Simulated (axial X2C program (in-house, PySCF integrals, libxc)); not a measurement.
# Excited states of DsF⁻ by EOM-EE-CCSD

Calculated with an in-house all-electron X2C program for linear molecules (integrals from PySCF): two-component X2C with atomic mean-field Coulomb and Gaunt terms, Gaussian nuclei, basis Ds dyall-acv3z, F dyall-av3z with contracted cores.

R = 2.018 Å (near the PBE0 minimum at charge -1 of the determinant lowest at the starting distance; the state shown can have its own minimum elsewhere).

Vertical excitation energies from the closed-shell determinant state of DsF⁻:

| Ω | excitation (eV) | cm⁻¹ | hole of the leading pair | particle of the leading pair | weight of the pair (for Ω = 0 its time-reversed partner can hold as much again) | singles weight |
| --- | --- | --- | --- | --- | --- | --- |
| 2 | 0.723 | 5835 | 73% Ds dπ, 18% Ds dδ | 49% Ds dσ, 24% Ds dπ, 17% Ds pσ | 0.88 | 0.96 |
| 1 | 0.777 | 6265 | 72% Ds dπ, 19% Ds dδ | 47% Ds dσ, 24% Ds dπ, 17% Ds pσ | 0.92 | 0.97 |
| 3 | 1.145 | 9235 | 100% Ds dδ | 47% Ds dσ, 24% Ds dπ, 17% Ds pσ | 0.95 | 0.96 |

This point took 2.2 min on 1 thread of Arm Neoverse V1 (shared host).

Reference electrons by ω block (each with its −ω partner): 1/2: 32, 3/2: 18, 5/2: 8, 7/2: 2. 18 electrons of DsF⁻ correlated (inner shells frozen), 88 natural virtual spinors (a truncated set); levels can be off by some tenths of an eV. Roots sought by Ω: (0: 5, 1: 4, 2: 3, 3: 1); the list ends where they run out and leaves out roots under 60 % singles weight. The solver can skip a root, and states that need a further excitation, which the method places far too high, are missing though they may lie low or lowest. T1 of the reference 0.028 (Lee–Taylor). Some roots did not converge and are left out. The highest Hartree–Fock level of the anion lies at -3.05 eV; relaxation, partly offset by correlation, puts the detachment threshold some tenths of an eV to over one eV lower in magnitude, and states above it are held by the basis set and are not bound. Number of frozen shells: Ds 6 s, 5 p, 3 d, 2 f; F 1 s. Large amplitudes in the reference (orbital relaxation or multireference character) lower the reliability.
